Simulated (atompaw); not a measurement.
# Rh: PAW (atompaw) pseudisation with LDA (PW92), scalar-relativistic reference atom.

```
Element                 : Rh
Generator               : atompaw 4.2.0.5
Type                    : PAW
Functional              : LDA (PW92)
Relativity              : scalar-relativistic
Frozen core             : [Kr]
Valence charge          : 9
Reference configuration : 4d8 5s0.75 5p0.25
Partial waves           : 5s (bound): rc 3.00 bohr; 5s channel at 1.5 Ry: rc 3.00 bohr; 5p (bound): rc 3.00 bohr; 5p channel at 0.3 Ry: rc 3.00 bohr; 4d (bound): rc 2.10 bohr; 4d channel at 2.45 Ry: rc 3.00 bohr
Local potential         : troulliermartins scheme with l = 3 at 1 Ry, radius 2.70 bohr
Core correction         : smooth core density matched at 1.80 bohr
Augmentation charge     : sinc compensation charge, radius 2.20 bohr; PAW radius 3.00 bohr; waves and projectors: modrrkj vanderbiltortho
```

All-electron outer shells of the reference configuration (LDA (PW92), scalar-relativistic, ld1.x):

```tsv
shell	level (eV)	outermost node (bohr)	outermost maximum (bohr)
4s	-83.02	0.47	0.88
4p	-51.00	0.47	0.94
4d	-6.60	0.46	1.15
5s	-4.91	1.19	2.60
5p	-1.25	1.35	3.74
```

Q: Does this generation succeed?

A: No. atompaw 4.2.0.5 stopped with "atompaw: The overlap operator has at least one negative eigenvalue!": the overlap operator built from these waves and projectors is not positive definite.

Cost: the atompaw run behind this lasted 5.2 s of wall time on one thread (processor not recorded).
